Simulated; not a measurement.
Input (CCSD(T)/def2-SVPD):

Input:
```yaml
crystal:
  periodic: [false, false, false]
  atoms:
    - {symbol: Zn, position_ang: [-0.87174467, -0.03615657, 0.06869628]}
    - {symbol: Br, position_ang: [0.19900499, 1.69683935, -1.36015227]}
    - {symbol: Br, position_ang: [0.54820473, -1.66584801, 1.30126975]}
basis:
  gaussian:
    orbitals: def2-SVPD
total_charge: -1
magnetization: {spin_polarized: true, initial_magnetization: 1}
correlation: {method: ccsd_t, electrons: outside_noble_gas}
output: {forces: true}
```

End of the output:

```
WARN dft: RAYON_NUM_THREADS=1 ignored (pool sized by the plan → 1); use --threads N
Functional definition: HF
integrals: 0.31 GiB planned
1101 factors; integrals over basis functions are off by at most 3.5e-4 eV
mean field: 1.19 GiB planned
mean field evaluation 1: about -188354.7539 eV, gradient 9.5e0 eV
mean field evaluation 2: about -188354.8026 eV, gradient 9.5e0 eV
mean field evaluation 4: about -188355.7314 eV, gradient 1.9e0 eV
mean field evaluation 8: about -188355.8190 eV, gradient 3.5e-1 eV
mean field evaluation 16: about -188355.8231 eV, gradient 3.0e-5 eV
mean field evaluation 32: about -188353.0599 eV, gradient 4.6e-1 eV
mean field evaluation 64: about -188351.8703 eV, gradient 2.7e0 eV
mean field evaluation 96: about -188351.7965 eV, gradient 9.9e-4 eV
mean field -188355.82305653 eV, -6921.9488251651 hartree, gradient 2.9e-6 eV, S^2 0.753390; 1 other end points of the search recorded, 0 dependent functions left out
determinant -188355.82305653 eV, -6921.9488251651 hartree, with singles and doubles -188370.75381843 eV, -6922.4975205445 hartree
determinant -188353.06454466 eV, -6921.8474517235 hartree, with singles and doubles -188368.05051649 eV, -6922.3981760305 hartree
37 core orbitals not correlated
reference -188355.82305653 eV, -6921.9488251651 hartree; 14, 13 occupied and 65, 66 virtual orbitals, 1101 factors
densities: 0.99 GiB planned
second order -14.91189893 eV of doubles, -0.00000000 eV of singles
coupled cluster: 0.71 GiB planned
cycle   1  -14.93165673 eV  change   -8.9e-4 eV  update   1.0e-3
cycle   2  -14.93132108 eV  change    3.4e-4 eV  update   6.6e-4
cycle   3  -14.93139581 eV  change   -7.5e-5 eV  update   3.7e-4
cycle   4  -14.93150487 eV  change   -1.1e-4 eV  update   1.1e-4
cycle   5  -14.93163027 eV  change   -1.3e-4 eV  update   3.9e-5
cycle   6  -14.93165378 eV  change   -2.4e-5 eV  update   1.1e-5
cycle   7  -14.93165369 eV  change    8.7e-8 eV  update   4.5e-6
cycle   8  -14.93165338 eV  change    3.2e-7 eV  update   1.8e-6
cycle   9  -14.93165181 eV  change    1.6e-6 eV  update   8.4e-7
perturbative correction -0.43265060 eV, -0.0158996164 hartree
the calculation of the forces begins
Total energy: -188371.18735895 eV, -6922.5134528646 hartree
Atom 0 at    -0.871745    -0.036157     0.068696 Å, force    -0.012292    -0.000510     0.000969 eV/Å
Atom 1 at     0.199005     1.696839    -1.360152 Å, force     0.011435    -0.050673     0.039823 eV/Å
Atom 2 at     0.548205    -1.665848     1.301270 Å, force     0.000858     0.051182    -0.040791 eV/Å
Dipole moment:    -0.119525    -0.004957     0.009419 e Å
```
